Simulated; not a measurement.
Consider the ligand exchange at a B–O bond: `C[SiH2]OB(O)O` + `[CH3][Al]([CH3])[OH]` → `[CH3][Al]([CH3])[O]B(O)O` + `C[SiH2]O`.

Gas-phase electronic energies from the program, PBE0-D4/def2-TZVP geometries. CCSD(T)/CBS is the MP2 limit (def2-TZVPP, def2-QZVPP) plus CCSD(T) − MP2 in def2-TZVPP, frozen cores. This one scheme is used for every species. Functionals use def2-TZVPP. B3LYP here is the variant with VWN-RPA as its local correlation; programs differ in this. One conformer a species, not always the lowest.

| level | ΔE (kJ/mol) | difference from CCSD(T)/CBS |
| --- | --- | --- |
| r2SCAN-D4 | -0.5 | -0.4 |
| B3LYP-D4 | 0.1 | 0.2 |
| B2PLYP | -0.9 | -0.8 |
| PBE | -1.2 | -1.1 |
| r2SCAN | -0.7 | -0.6 |
| PBE0 | -1.9 | -1.8 |
| HF/def2-TZVPP | -3.5 | -3.4 |
| MP2/def2-TZVPP | 0.0 | 0.1 |
| SCS-MP2/def2-TZVPP | -0.5 | -0.4 |
| CCSD/def2-TZVPP | -0.8 | -0.7 |
| CCSD(T)/def2-TZVPP | -0.4 | -0.3 |
| HF/def2-QZVPP | -3.4 | -3.3 |
| SCS-MP2/def2-QZVPP | -0.3 | -0.2 |
| HF/CBS(def2) | -3.4 | -3.3 |
| MP2/CBS(def2) | 0.3 | 0.4 |
| CCSD/CBS(def2) | -0.5 | -0.4 |
| CCSD(T)/CBS | -0.1 | 0 |

Largest T1 diagnostic among the species: 0.012.

In def2-TZVPP, CCSD(T) changes the Hartree–Fock value by +3.1 kJ/mol (the triples alone add +0.4 kJ/mol) and MP2 changes it by +3.5 kJ/mol.

CCSD(T)/CBS has its own doubt, a few kJ/mol and more with outer-core shells, so smaller differences from it don't rank the levels.

Wall-clock times of runs on species here (9 to 15 atoms): PBE0-D4/def2-TZVPP single point (4 runs), 2.2 to 6.5 s each on 2 threads, plus one NVIDIA H100 GPU for 2 of the runs; PBE0-D4/def2-TZVP vibrational analysis (2 runs), 2.1 to 4.7 min each on 2 threads. The processor was AMD EPYC 7R13 (where recorded). Some hosts and some GPUs were shared, so the times are rough. The program was a development build.
